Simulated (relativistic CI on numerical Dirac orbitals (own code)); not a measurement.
Og XLV: q coefficients and field-shift factors

Computed by Dirac-Coulomb-Breit CI, separate exchange-only KLI orbitals for each configuration, derivatives by finite differences, unscaled Slater integrals, QED left out (own radial code, finite nucleus).

Configurations in the expansion (outside the closed core [Kr] 4d10 4f14): 5s2 5p6 5d6, 5s2 5p6 5d5 5f, 5s2 5p4 5d8, 5s2 5p6 5d5 6s, 5s 5p6 5d7, 5s2 5p6 5d4 6s2, 5p6 5d8, 5s 5p6 5d5 6s2. Levels of other configurations are missing.

With x = (α/α₀)² − 1 an excitation energy changes as ω = ω₀ + qx; K = 2q/ω₀ is the relative enhancement. Terms are leading LS components, so labels can repeat. The field-shift factor is F = δν/δ⟨r²⟩ for the transition from the lowest level.

Lowest level 5s2 5p6 5d6 3F_4.

```csv
Level,ω₀ (cm⁻¹),q (cm⁻¹),K,F (GHz/fm²)
5s2 5p6 5d6 3P_2,21326,2074,0.194,-3.37
5s2 5p6 5d6 3P_0,77550,7452,0.192,15.4
5s2 5p6 5d6 5D_3,409474,441600,2.16,280
5s2 5p6 5d6 5D_4,412743,437800,2.12,282
5s2 5p6 5d6 5D_1,422129,441200,2.09,286
5s2 5p6 5d6 3G_5,440284,437000,1.99,284
5s2 5p6 5d6 3H_6,443572,436100,1.97,285
5s2 5p6 5d6 3F_2,456465,439700,1.93,277
5s2 5p6 5d6 3D_3,462851,438800,1.9,293
5s2 5p6 5d6 3P_0,484578,436500,1.8,300
5s2 5p6 5d6 3P_1,501817,442000,1.76,294
5s2 5p6 5d6 1G_4,506001,440700,1.74,294
5s2 5p6 5d6 1D_2,507503,444300,1.75,299
```

At this charge energies of transitions that change n are usually good to better than 1 %, and those within a shell (Δn = 0) to a few per cent.
